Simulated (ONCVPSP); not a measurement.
**curium (Cm): ONCV pseudisation with PBE, scalar-relativistic reference atom.**

- Element: curium (Cm)
- Generator: ONCVPSP 4.0.1
- Type: optimised norm-conserving Vanderbilt (ONCV)
- Functional: PBE
- Relativity: scalar-relativistic
- Frozen core: [Xe] 4f14 5d10
- Valence charge: 18
- Reference configuration: 5f7 6s2 6p6 6d2 7s1
- Partial waves: 6s+7s: rc 1.95 bohr, ncon 4, nbas 8, qcut 4.9 1/bohr, 2 projectors; 6p: rc 1.70 bohr, ncon 5, nbas 8, qcut 5.5 1/bohr, 1 projector; 6d: rc 4.00 bohr, ncon 5, nbas 9, qcut 4.2 1/bohr, 1 projector; 5f: rc 1.20 bohr, ncon 5, nbas 10, qcut 8.8 1/bohr, 2 projectors, debl 3.4 Ha
- Local potential: polynomial inside 1.05 bohr (lpopt 4, dvloc0 0 Ha)
- Core correction: Teter function, fcfact 3.5, rcfact 1.75

All-electron outer shells of the reference configuration (PBE, scalar-relativistic, ld1.x):

| shell | level (eV) | outermost node (bohr) | outermost maximum (bohr) |
| --- | --- | --- | --- |
| 5d | -120.32 | 0.40 | 0.73 |
| 6s | -55.28 | 0.72 | 1.23 |
| 6p | -25.25 | 0.82 | 1.49 |
| 5f | -6.07 | 0.40 | 0.91 |
| 7s | -4.27 | 1.61 | 3.27 |
| 6d | -1.64 | 0.98 | 2.28 |

Results:

| Item | Value |
| --- | --- |
| Cutoffs needed | 269 Ha and 300 Ha (the cutoffs (Ha) at which the residual kinetic energy of the hardest occupied pseudo-wave falls to 1 and 0.1 mHa per electron) |
| Ghost test | ghosts flagged at negative energy: s at -90.6 eV, p at -57.2 eV; GHOST(+) flagged for d at 19.0 eV; a true bound ghost makes a file unfit for plane-wave use |
| Largest excitation error | -205 meV (all-electron minus pseudo) for 5f8 6s2 6p6 6d0 7s1, out of 4 test configurations |
| rms error of d²Exc/dni dnj | 4.14 mHa without and 2.28 mHa with the model core |

Generation and tests took about 7.8 s on one core of a shared server CPU.
